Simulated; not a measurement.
Reactions of H8OSSi3 (`O[SiH]([SiH3])[SiH2]S`).

Program: an electronic-structure code. Geometries: PBE0-D4/def2-TZVP. ΔE: electronic, gas phase. CCSD(T)/CBS is the MP2 limit (def2-TZVPP, def2-QZVPP) plus CCSD(T) − MP2 in def2-TZVPP, frozen cores. This one scheme is used for every species, atoms too. For atomizations the MP2-based limit and the directly extrapolated one differ by several kJ/mol either way, and by 10 to 25 for some Ge, Se and Sn compounds, so smaller differences from it don't rank the levels. DFT in def2-TZVPP. No spin–orbit coupling; open shells (•) take unrestricted orbitals. Spin–orbit coupling would lower the free atoms: a little for O, S, Si. For Ga outer-core shells are correlated without core-valence functions, so the limit isn't a true one: a few kJ/mol of doubt a bond, and 10 to 20 or more in all where bonds break to atoms. Scalar relativity is left out up to krypton. One conformer a species, not always the lowest.

```tsv
reaction	B2PLYP (kJ/mol)	CCSD/CBS(def2) (kJ/mol)	MP2/CBS(def2) (kJ/mol)	CCSD(T)/CBS(def2) (kJ/mol)
`O[SiH]([SiH3])[SiH2]S` → `O[SiH]` + `[SiH3][SiH2]S`	169	177	192	180
`O[SiH]([SiH3])[SiH2]S` + H₂S → `O[SiH]([SiH3])S` + `[SiH3]S`	-68	-66	-72	-64
`O[SiH]([SiH3])[SiH2]S` + `N=C(F)CN` → `NC/C(F)=N/[SiH3]` + `O[SiH2][SiH2]S`	-48	-44	-51	-42
`O[SiH]([SiH3])[SiH2]S` + H–F → `O[SiH](F)[SiH2]S` + SiH₄	-162	-153	-152	-149
`O[SiH]([SiH3])[SiH2]S` → `[SiH3][SiH2]O[SiH2]S`	-119	-119	-120	-115
`O[SiH]([SiH3])[SiH2]S` + `N[SiH3]` → `O[SiH]([SiH3])N[SiH3]` + `[SiH3]S`	-72	-74	-77	-72
`O[SiH]([SiH3])[SiH2]S` + `[SiH3]S` → `[SiH3]S[SiH2]S` + `O[SiH2][SiH3]`	-62	-63	-74	-63
`O[SiH]([SiH3])[SiH2]S` → 8 H• + O• + S• + 3 Si•	3964	4002	4054	4052
`O[SiH]([SiH3])[SiH2]S` + NH₃ → `N[SiH](O)[SiH3]` + `[SiH3]S`	-66	-63	-64	-59
`O[SiH]([SiH3])[SiH2]S` + `O=[C]([SiH3])[GaH2]` → `O=C([SiH3])[SiH2]S` + `O[SiH]([SiH3])[GaH2]`	-14	-16	-16	-14
```

Largest T1 diagnostic: 0.018, for `O=[C]([SiH3])[GaH2]`.

Wall times of runs on species here (2 to 14 atoms): PBE0-D4/def2-TZVPP single point (22 runs), 0.15 to 8 s each on 2 to 4 threads, plus one NVIDIA H100 GPU for 2 of the runs; PBE0-D4/def2-TZVP vibrational analysis (17 runs), 1.2 s to 4.5 min each on 2 to 4 threads. They ran on various AMD EPYC, Arm Neoverse and Intel Xeon processors (where recorded). Some hosts and some GPUs were shared, so the times are rough. The program was a development build.
